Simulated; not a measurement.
Pa LXXXVI, configuration [He] 2s2 2p2. All-electron calculation, Dirac Kohn-Sham, PBE, spin-unpolarised, spherical densities, point nucleus; open shells are shared between the two j in proportion to 2j + 1. Program: a radial shooting solver on a logarithmic mesh with Libxc functionals.

Unscreened Slater integrals over Kohn-Sham orbitals (hartree). Large and small components are both included.

\begin{tabular}{lr}
integral & value \\ \hline
F0(2p3/2,2p3/2) & 16.729 \\
F2(2p3/2,2p3/2) & 7.9752 \\
F0(2p3/2,2p1/2) & 18.231 \\
G2(2p3/2,2p1/2) & 7.5373 \\
F0(2p3/2,2s1/2) & 16.366 \\
G1(2p3/2,2s1/2) & 9.2275 \\
F0(2p3/2,1s1/2) & 22.761 \\
G1(2p3/2,1s1/2) & 3.7623 \\
F0(2p1/2,2p1/2) & 20.410 \\
F0(2p1/2,2s1/2) & 17.828 \\
G1(2p1/2,2s1/2) & 8.7330 \\
F0(2p1/2,1s1/2) & 28.645 \\
G1(2p1/2,1s1/2) & 4.6149 \\
F0(2s1/2,2s1/2) & 16.319 \\
F0(2s1/2,1s1/2) & 23.993 \\
G0(2s1/2,1s1/2) & 3.2256 \\
F0(1s1/2,1s1/2) & 69.471 \\
\end{tabular}

Timing: the run behind this needed 0.04 s of wall time on one thread (processor not recorded).
